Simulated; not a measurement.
`N=[CH][AlH][F]` + H₂S → `[F][AlH][SH]` + `C=N` at 298.15 K and 1 bar (ligand exchange at the Al–C bond).

Isolated molecules relaxed with PBE0-D4/def2-TZVP; ΔE leaves out vibrations. CBS: MP2 limit from def2 TZ/QZ plus the TZ coupled-cluster correction, frozen cores. This one scheme is used for every species. Each species was taken in one conformer, which may not be the lowest.

```tsv
species	CCSD(T)/CBS energy (Eh)	H − E (kJ/mol)	S (J/(mol·K))
`N=[CH][AlH][F]`	-436.40408	122.2	308.5
H₂S	-398.97279	49.9	205.7
`[F][AlH][SH]`	-740.90186	64.3	292.4
`C=N`	-94.52360	115.3	227.0
```

H − E and S are ideal-gas, rigid-rotor, harmonic terms from PBE0-D4/def2-TZVP, for one conformer and one mirror image of each species. 1 Eh = 2625.50 kJ/mol, R = 8.31446 J/(mol·K).

Task: By hand: ΔE, ΔH, ΔS and ΔG.

Result: ΔE = (-740.90186) + (-94.52360) − (-436.40408) − (-398.97279) = -0.04859 Eh = -127.6 kJ/mol. Δ(H − E) = 64.3 + 115.3 − 122.2 − 49.9 = 7.5, so ΔH = -120.1 kJ/mol. ΔS = 292.4 + 227.0 − 308.5 − 205.7 = 5.2 J/(mol·K). ΔG = -120.1 − 298.15 × (5.2)/1000 = -121.7 kJ/mol.

Task: By hand: the equilibrium constant, and the temperature at which ΔG would vanish if ΔH and ΔS stayed fixed.

Result: log₁₀ K = −ΔG/(RT ln 10) = 21.3. ΔH and −TΔS have one sign here, so there is no such temperature. One of them is within its doubt of zero, so this could turn.

The number of gas molecules stays the same, so ΔS is small and ΔH decides. A doubt of 5 kJ/mol in ΔE shifts log₁₀ K by 0.9 here. Other conformers and mirror images would add mixing entropy, several J/(mol·K) or more a flexible species. These are equilibria of isolated gas molecules and say nothing of rates. Largest T1 diagnostic: 0.013 (customary marks: 0.02 for closed shells, 0.045 for open ones).

Wall times of runs on species here (3 to 7 atoms): PBE0-D4/def2-TZVP relaxation (4 runs), 0.6 to 35 s each; PBE0-D4/def2-TZVP vibrational analysis (4 runs), 2.9 s to 2.8 min each. They ran on 2 threads of Intel Xeon at 2.5 GHz (where recorded). Some hosts were shared, and the program was a development build.
